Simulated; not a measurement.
Results of a calculation; reference values are marked as such.
Species: Fe3+. Configuration: [Ar] 3d5.

Level of theory: non-relativistic Kohn-Sham, revPBE, spin-polarised, spherical densities, point nucleus; open shells are filled with parallel spins first (a radial shooting solver on a logarithmic mesh with Libxc functionals).

Energy parts (hartree):
| part | energy |
|---|---|
| total | -1261.53611 |
| kinetic | 1260.62290 |
| electron-nucleus | -2970.48700 |
| Hartree | 502.91167 |
| exchange-correlation | -54.58368 |

Orbitals (lengths in bohr, moments of r in powers of bohr; <r^-3> diverges for s and p1/2):
orbital  occ.  eigenvalue (hartree)  <r^-3>
1s down     1             -256.1731       -
1s up       1             -256.1723       -
2s up       1             -31.04666       -
2s down     1             -30.94659       -
2p up       3             -26.96606   462.3
2p down     3             -26.89213   464.4
3s up       1              -4.81782       -
3s down     1              -4.59606       -
3p up       3              -3.61991   59.14
3p down     3              -3.40080   57.80
3d up       5              -1.66733   5.803
3d down     0              -1.45828   5.508
4s up       0              -1.16032       -
4p up       0              -0.90365   6.808

The highest occupied level is 3d up at -45.370 eV. The density falls to 0.001 e/bohr^3 at r = 2.71 bohr. The spin density at the nucleus is -1.222 e/bohr^3 (1s -0.021, 2s -2.443, 3s 1.242), a Fermi contact field of -64.1 T. Virial ratio -V/T = 2.00072. For comparison, the ionisation energy in NIST's Atomic Spectra Database is 54.91 eV (measured). In exact Kohn-Sham theory the highest level is minus the ionisation energy, but local and semilocal functionals leave it too shallow, through self-interaction and a potential that decays too fast; potentials with the right tail come closer.

Cost: the run behind this took 0.18 s of wall time on one thread (processor not recorded).
